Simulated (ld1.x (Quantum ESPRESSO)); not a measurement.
## Cs (Z = 55) RRKJ: all-electron and pseudo phase curves

| Property | Result |
| --- | --- |
| Element | caesium (Cs) |
| Generator | ld1.x (Quantum ESPRESSO) 7.5 |
| Type | norm-conserving RRKJ (Kleinman–Bylander form) |
| Functional | BP86 |
| Relativity | scalar-relativistic |
| Frozen core | [Kr] 4d10 |
| Valence charge | 9 |
| Reference configuration | 5s2 5p6 5d0 6s1 6p0 |
| Partial waves | 5s (bound): rc 2.50 bohr; 5p (bound): rc 2.65 bohr; 5d (bound, empty): rc 4.20 bohr |
| Local potential | all-electron potential smoothed inside 2.15 bohr (lloc = -1) |
| Core correction | none |

Occupied shells without a wave of their own: 6s. They enter only through the test configuration that unscreens the potential.

The phase is arctan(r·u′/u) with u = r·R(r), unwrapped; energies in Ry, scanned from -4 to 5 Ry. A pole is an energy at which the radial function vanishes at the test radius. The pseudo phase is shifted by a multiple of π to meet the all-electron one at the reference energy, and phase errors are pseudo minus all-electron; the curves can meet again beyond the range given. Levels narrower than the energy grid can be missing from the lists of poles. n/a: not evaluated, since a narrow level or a reset projector energy made the automatic matching unsafe.

```
channel  radius (bohr)  reference energy (Ry)  poles, all-electron      poles, pseudo  unbroken range about the reference energy with phases within 0.05 rad  phase error 1 Ry above the reference energy (rad)
      s           4.53                  -1.97           0.69, 3.83   0.57, 2.09, 4.44                                                                    n/a                                                n/a
      p           4.53                  -1.00    -0.97, 1.28, 4.58  -0.97, 1.23, 3.92                                                              below 0.2                                             -0.009
      d           4.53                  -0.04           0.30, 2.45         0.30, 2.62                                                              below 0.9                                             +0.055
```

Phases in the s channel:

| E (Ry) | all-electron | pseudo |
| --- | --- | --- |
| -4.00 | 1.455 | 1.455 |
| -3.52 | 1.446 | 1.446 |
| -3.04 | 1.435 | 1.435 |
| -2.56 | 1.420 | 1.420 |
| -2.08 | 1.387 | 1.387 |
| -1.60 | -1.763 | -1.763 |
| -1.12 | -1.819 | -1.819 |
| -0.64 | -1.954 | -1.957 |
| -0.16 | -2.972 | -3.103 |
| 0.32 | -4.546 | -4.588 |
| 0.80 | -4.741 | -4.789 |
| 1.28 | -4.861 | -5.086 |
| 1.76 | -5.124 | -7.654 |
| 2.24 | -7.118 | -7.909 |
| 2.72 | -7.674 | -8.277 |
| 3.20 | -7.785 | -10.694 |
| 3.68 | -7.840 | -10.904 |
| 4.16 | -7.882 | -10.970 |
| 4.64 | -7.927 | -11.013 |

Run time: the calculation behind this took 6.3 s of wall time on one thread (processor not recorded).
